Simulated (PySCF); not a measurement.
These are PBE0-D3(BJ)/def2-TZVP in PySCF values and carry that method's errors.

```python
import json, numpy as np
from pyscf import gto, dft
from fastk import lowrank_exchange
atoms = """
C      1.266252    -0.138035    -0.252416
Si    -0.514856     0.009924     0.021602
H      2.319096    -0.018058    -0.052488
H     -0.893787    -0.561834     1.343967
H     -1.239376    -0.729751    -1.044701
H     -0.937330     1.437752    -0.015963
"""
def scf(charge, spin, dm0=None):
    mol = gto.M(atom=atoms, basis='def2-tzvp', ecp={}, charge=charge, spin=spin, verbose=4, max_memory=1680)
    mf = dft.KS(mol, xc='pbe0').density_fit(auxbasis="def2-universal-jkfit")
    mf.disp = 'd3bj'
    mf.grids.level = 3
    mf.conv_tol = 1e-8
    mf.max_cycle = 60
    mf.kernel(dm0)
    if not mf.converged:
        mf = mf.newton().run(mf.mo_coeff, mf.mo_occ).undo_soscf()
    return mf
mf = scf(0, 2)
lowrank_exchange(mf)  # same exchange matrices as the stock routine, built faster for response steps
mo, _, stable, _ = mf.stability(return_status=True)
if not stable:
    mf.kernel(mf.make_rdm1(mo, mf.mo_occ))
e, occ = np.ravel(mf.mo_energy), np.ravel(mf.mo_occ)
ev = 27.211386245988
occupied, empty = np.sort(e[occ > 0]) * ev, np.sort(e[occ == 0]) * ev
print("highest occupied levels (eV):", np.round(occupied[-6:], 3))
print("lowest empty levels (eV):", np.round(empty[:6], 3))
res = dict(converged=bool(mf.converged), energy=mf.e_tot, dispersion=float(mf.get_dispersion()) if mf.do_disp() else 0.0, nlc=bool(mf.do_nlc()), nao=mf.mol.nao, cycles=mf.cycles,
           occupied=occupied[-8:].tolist(), empty=empty[:8].tolist(), dipole=mf.dip_moment().tolist(), s2=float(mf.spin_square()[0]),
           mulliken=mf.mulliken_pop(verbose=3)[1].tolist(), meta_lowdin=mf.mulliken_meta(verbose=3)[1].tolist())
res["spin_pop"] = mf.mulliken_spin_pop(verbose=3)[1].tolist()
json.dump(res, open("result.json", "w"))
```

Output (fastk is a local helper that only speeds up exchange builds; the second block of atomic charges is the meta-Löwdin one):

```
nuclear repulsion = 49.6816299810531
number of shells = 40
number of NR pGTOs = 141
number of NR cGTOs = 92
basis = def2-tzvp
ecp = {}

******** <class 'pyscf.df.df_jk.DFUKS'> ********
method = DFUKS
initial guess = minao
damping factor = 0
level_shift factor = 0
DIIS = <class 'pyscf.scf.diis.CDIIS'>
diis_start_cycle = 1
diis_space = 8
diis_damp = 0
SCF conv_tol = 1e-08
SCF conv_tol_grad = None
SCF max_cycles = 60
direct_scf = False
number electrons alpha = 13  beta = 11
XC library pyscf.dft.libxc version 7.1.2
    S. Lehtola, C. Steigemann, M. J. T. Oliveira, and M. A. L. Marques,  SoftwareX 7, 1–5 (2018)
XC functionals = pbe0
    C. Adamo and V. Barone,  J. Chem. Phys. 110, 6158 (1999)
    M. Ernzerhof and G. E. Scuseria,  J. Chem. Phys. 110, 5029 (1999)
radial grids:
    Treutler-Ahlrichs [JCP 102, 346 (1995); DOI:10.1063/1.469408] (M4) radial grids

becke partition: Becke, JCP 88, 2547 (1988); DOI:10.1063/1.454033
grids dens level: 3
symmetrized grids: False
small_rho_cutoff = 0
tot grids = 72536
******** <class 'pyscf.df.df.DF'> ********
auxbasis = def2-universal-jkfit
Calc dispersion correction with DFTD3.
Parameters: xc=pbe0, version=d3bj, atm=False
init E= -329.529994131806
  alpha nocc = 13  HOMO = -0.200495767090863  LUMO = -0.00366844856732129
  beta  nocc = 11  HOMO = -0.380427703412899  LUMO = -0.206090033539025

WARN: HOMO -0.200495767090863 >= LUMO -0.206090033539025

cycle= 1 E= -329.700736757779  delta_E= -0.171  |g|= 0.109  |ddm|= 1.22
  alpha nocc = 13  HOMO = -0.253904768870709  LUMO = 0.0358342849479634
  beta  nocc = 11  HOMO = -0.355440213953717  LUMO = -0.0840351463270168
  HOMO = -0.253904768871  LUMO = -0.084035146327  gap/eV = 4.62239
cycle= 2 E= -329.71115941311  delta_E= -0.0104  |g|= 0.0432  |ddm|= 0.138
  alpha nocc = 13  HOMO = -0.269539440667055  LUMO = 0.0348426819539895
  beta  nocc = 11  HOMO = -0.358439498563765  LUMO = -0.0889663843373093
  HOMO = -0.269539440667  LUMO = -0.0889663843373  gap/eV = 4.91364
cycle= 3 E= -329.712189253785  delta_E= -0.00103  |g|= 0.0204  |ddm|= 0.0504
  alpha nocc = 13  HOMO = -0.263526992525257  LUMO = 0.0355551531523552
  beta  nocc = 11  HOMO = -0.359723019986437  LUMO = -0.0781535509037114
  HOMO = -0.263526992525  LUMO = -0.0781535509037  gap/eV = 5.04427
cycle= 4 E= -329.712483214872  delta_E= -0.000294  |g|= 0.00833  |ddm|= 0.022
  alpha nocc = 13  HOMO = -0.266523284578482  LUMO = 0.0356876227742475
  beta  nocc = 11  HOMO = -0.359167557832964  LUMO = -0.0796339782960143
  HOMO = -0.266523284578  LUMO = -0.079633978296  gap/eV = 5.08552
cycle= 5 E= -329.712533182432  delta_E= -5e-05  |g|= 0.00144  |ddm|= 0.00897
  alpha nocc = 13  HOMO = -0.266330258754819  LUMO = 0.0357109801548781
  beta  nocc = 11  HOMO = -0.359220420814176  LUMO = -0.0792063105979055
  HOMO = -0.266330258755  LUMO = -0.0792063105979  gap/eV = 5.09190
cycle= 6 E= -329.712535524018  delta_E= -2.34e-06  |g|= 0.000399  |ddm|= 0.00229
  alpha nocc = 13  HOMO = -0.266313744726061  LUMO = 0.0357429474819924
  beta  nocc = 11  HOMO = -0.359200418960876  LUMO = -0.0791758348160212
  HOMO = -0.266313744726  LUMO = -0.079175834816  gap/eV = 5.09228
cycle= 7 E= -329.71253563771  delta_E= -1.14e-07  |g|= 0.000142  |ddm|= 0.000503
  alpha nocc = 13  HOMO = -0.266338904004309  LUMO = 0.0357224484107022
  beta  nocc = 11  HOMO = -0.359233131258387  LUMO = -0.0791987244327627
  HOMO = -0.266338904004  LUMO = -0.0791987244328  gap/eV = 5.09234
cycle= 8 E= -329.712535655128  delta_E= -1.74e-08  |g|= 2.08e-05  |ddm|= 0.000193
  alpha nocc = 13  HOMO = -0.266337223925043  LUMO = 0.0357271414768086
  beta  nocc = 11  HOMO = -0.359222765357061  LUMO = -0.0791974760855177
  HOMO = -0.266337223925  LUMO = -0.0791974760855  gap/eV = 5.09233
cycle= 9 E= -329.712535655738  delta_E= -6.09e-10  |g|= 7.36e-06  |ddm|= 4.28e-05
  alpha nocc = 13  HOMO = -0.266336346641258  LUMO = 0.0357255752608019
  beta  nocc = 11  HOMO = -0.359226731928311  LUMO = -0.0791965457833257
  HOMO = -0.266336346641  LUMO = -0.0791965457833  gap/eV = 5.09233
Extra cycle  E= -329.712535655797  delta_E= -5.87e-11  |g|= 5.12e-06  |ddm|= 1.28e-05
converged SCF energy = -329.712535655797  <S^2> = 2.0105879  2S+1 = 3.0070503
uhf_internal: lowest eigs of H = [0.40543709 0.4085714  0.42714776]
<class 'pyscf.df.df_jk.DFUKS'> wavefunction is stable in the internal stability analysis
highest occupied levels (eV): [-10.21  -10.167  -9.789  -9.775  -7.403  -7.247]
lowest empty levels (eV): [-2.155 -2.068  0.706  0.972  1.605  1.807]
Calc dispersion correction with DFTD3.
Parameters: xc=pbe0, version=d3bj, atm=False
Dipole moment(X, Y, Z, Debye):  0.46839,  0.13471,  0.23057
 ** Mulliken atomic charges   ( Nelec_alpha | Nelec_beta ) **
charge of  0C =     -0.29798  (     4.11563      2.18235 )
charge of  1Si =      0.17489  (     6.90941      6.91571 )
charge of  2H =      0.17386  (     0.38101      0.44513 )
charge of  3H =     -0.01763  (     0.53577      0.48186 )
charge of  4H =     -0.01556  (     0.52305      0.49251 )
charge of  5H =     -0.01757  (     0.53513      0.48244 )
 ** Mulliken pop alpha/beta on meta-lowdin orthogonal AOs **
 ** Mulliken atomic charges   ( Nelec_alpha | Nelec_beta ) **
charge of  0C =     -0.37265  (     4.16365      2.20900 )
charge of  1Si =      0.48097  (     6.72914      6.78989 )
charge of  2H =      0.15509  (     0.39642      0.44849 )
charge of  3H =     -0.08875  (     0.57492      0.51384 )
charge of  4H =     -0.08578  (     0.56141      0.52437 )
charge of  5H =     -0.08887  (     0.57446      0.51442 )
 ** Mulliken Spin Density (per atom)  **
spin density of  0 C =      1.93327
spin density of  1 Si =     -0.00630
spin density of  2 H =     -0.06412
spin density of  3 H =      0.05391
spin density of  4 H =      0.03054
spin density of  5 H =      0.05269
```

Cost: very roughly 40 core-seconds.
